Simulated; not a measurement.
Problem. The table gives one normalised radial function P(r) = r R(r) (large component) of At+ in [Hg] 6p4 (r in bohr). All-electron calculation, Dirac Kohn-Sham, PBEsol, spin-unpolarised, spherical densities, point nucleus; open shells are shared between the two j in proportion to 2j + 1. Program: a radial shooting solver on a logarithmic mesh with Libxc functionals.

r           P
0.001708   0.0001
0.001988   0.0002
0.002314   0.0002
0.002694   0.0004
0.003112   0.0005
0.003623   0.0007
0.004217   0.0010
0.00491    0.0015
0.005715   0.0021
0.006654   0.0030
0.007746   0.0044
0.009018   0.0063
0.0105     0.0091
0.01222    0.0130
0.01423    0.0186
0.01656    0.0265
0.01928    0.0374
0.02245    0.0523
0.02613    0.0723
0.03042    0.0985
0.03542    0.1317
0.04123    0.1725
0.048      0.2201
0.05588    0.2723
0.06505    0.3242
0.07513    0.3660
0.08746    0.3920
0.1018     0.3867
0.1185     0.3371
0.138      0.2343
0.1606     0.0786
0.187     -0.1157
0.2177    -0.3183
0.2535    -0.4854
0.2951    -0.5697
0.3435    -0.5336
0.3999    -0.3642
0.4655    -0.0804
0.542      0.2690
0.6309     0.6170
0.7345     0.8964
0.8551     1.0581
0.9954     1.0843
1.159      0.9913
1.349      0.8187
1.571      0.6143
1.814      0.4287
2.112      0.2663
2.458      0.1487
2.862      0.0738
3.332      0.0320
3.878      0.0119
4.515      0.0037
5.256      0.0009
6.119      0.0002
7.124      0.0000
8.293      0.0000

Which n and l does it have? It may be an empty orbital.

Solution. n = 5, l = 2: the number of nodes gives n - l - 1 = 2, the rise at small r points to l (for j = l - 1/2 the large component starts as r^gamma with gamma = sqrt(l^2 - (Z/c)^2) = 1.90 and the r^(l+1) term takes over further out; the orbital of l - 1 with the same j starts with the same power, but with a larger coefficient, and does not steepen), and the extent must fit the shell. The curve is that of 5d3/2; the two j differ most near the nucleus, where j = l - 1/2 has the larger amplitude, and in heavy atoms j = l - 1/2 is also the more compact. 5d3/2: eigenvalue -50.681 eV, 2 radial nodes at r = 0.171, 0.483 bohr, <r> = 1.10 bohr, 90 % of the charge inside 1.63 bohr.

Run time: the run behind this needed 0.18 s on one thread (processor not recorded).
